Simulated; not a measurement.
Values are calculated unless marked as measured or tabulated.
Exchange energies: the exact (Fock) value of the Kohn-Sham orbitals and density-functional approximations, as 100 (|E| - |E exact|)/|E exact|, negative where the magnitude is too small. Species: Lr2+ [Rn] 5f14 7s1; Ne [Ne]; Eu2+ [Xe] 4f7; Hg73+ [He] 2s2 2p3; Pm28+ [Ar] 3d10 4s2 4p3. Level of theory: non-relativistic Kohn-Sham, PBE, spin-polarised, spherical densities, point nucleus (a radial shooting solver on a logarithmic mesh with Libxc functionals). Every spin shell is full or empty, so the densities are truly spherical. Functionals are evaluated on that one density, not self-consistently.

functional           Lr2+        Ne      Eu2+     Hg73+     Pm28+
exact (hartree)  -519.490  -12.0448  -230.091  -100.380  -184.545
LDA                 -3.36     -8.71     -4.21     -9.45     -5.09
PBEsol              -1.59     -3.48     -1.91     -4.21     -2.37
RPBE                -0.21     +0.62     -0.10     -0.16     -0.23
OPTX                +2.22     +0.30     +1.68     +0.02     +1.22
APBE                +0.22     +1.13     +0.41     +0.18     +0.28
Tao-Mo              -0.80     +0.55     -0.70     -0.32     -0.85
TASK                -1.62     -2.47     -1.97     -2.51     -2.24
MVS                 +0.05     +0.20     +0.15     -0.48     -0.05

Run times: 5 timed runs behind this took 0.06 to 0.29 s of wall time each (median 0.14 s), on one thread (processor not recorded).
